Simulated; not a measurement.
The plutonium ion Pu+, configuration [Rn] 5f6 7s1 (the NIST ground configuration). Method: scalar-relativistic Kohn-Sham, PBEsol, spin-polarised, spherical densities, finite nucleus; open shells are filled with parallel spins first (spin-orbit coupling, left out, can overturn this in heavy ions); Fermi nuclear charge, rms radius 5.8948 fm; computed with a radial shooting solver on a logarithmic mesh with Libxc functionals.

Unscreened Slater integrals over Kohn-Sham orbitals (cm^-1). They are taken over the spin-up orbitals.

\begin{tabular}{lr}
integral & value \\ \hline
F0(5f,5f) & 145310 \\
F2(5f,5f) & 70307 \\
F4(5f,5f) & 45258 \\
F6(5f,5f) & 32995 \\
F0(5f,7s) & 66961 \\
G3(5f,7s) & 4985.6 \\
F0(5f,6p) & 122730 \\
F2(5f,6p) & 55839 \\
G2(5f,6p) & 40031 \\
G4(5f,6p) & 28871 \\
F0(5f,6s) & 140960 \\
G3(5f,6s) & 46183 \\
F0(7s,7s) & 53565 \\
F0(7s,6p) & 65340 \\
G1(7s,6p) & 6809.5 \\
F0(7s,6s) & 66933 \\
G0(7s,6s) & 2693.8 \\
F0(6p,6p) & 111940 \\
F2(6p,6p) & 60980 \\
F0(6p,6s) & 122910 \\
G1(6p,6s) & 75793 \\
F0(6s,6s) & 139500 \\
\end{tabular}

Derived for the open shells (J is the average intra-shell exchange parameter used in DFT+U). 5f: F4/F2 = 0.644, F6/F2 = 0.469, J = (286 F2 + 195 F4 + 250 F6)/6435 = 5778 cm^-1.

Cost: the calculation behind this took 0.47 s of wall time on one thread (processor not recorded).
